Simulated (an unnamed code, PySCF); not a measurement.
System: trihydroxy(silyl)silane, H6Si2O3 (charge 0, singlet). SMILES: O[Si]([SiH3])(O)O
Geometry: optimised at B3LYP-D3(BJ)/def2-TZVP (unnamed code).

Harmonic wavenumbers (cm⁻¹) at B3LYP/6-31G* (unnamed code, at its own minimum) and at B3LYP-D3(BJ)/def2-TZVP (PySCF, at the structure above). 6-31G* holds six Cartesian d functions. Modes are numbered in rising order, 27 in all, and paired by that order; shown are modes over 250 cm⁻¹ that lie over 6 % from every other mode at both levels, one of each degenerate set, at most eight drawn at random. The second level is harmonic too, so this factor is not the one that brings values to measured fundamentals.

| mode | B3LYP/6-31G* (x) | B3LYP-D3(BJ)/def2-TZVP (y) |
|---|---|---|
| 6 | 259 | 251 |
| 8 | 325 | 323 |
| 9 | 379 | 364 |
| 10 | 480 | 476 |

Problem. Fit one scale factor, y = λ·x, by least squares, and use it for mode 7, which lies at 290 cm⁻¹ at B3LYP/6-31G*.

Solution. λ = Σxy/Σx² = 536420/546747 = 0.9811; the rows scatter about it by 5 cm⁻¹ (root mean square). Prediction for mode 7: 285 cm⁻¹. The wavenumber at B3LYP-D3(BJ)/def2-TZVP is 291 cm⁻¹, so the fit misses by -6 cm⁻¹, against -1 cm⁻¹ without it. The fit is meant for this molecule alone.
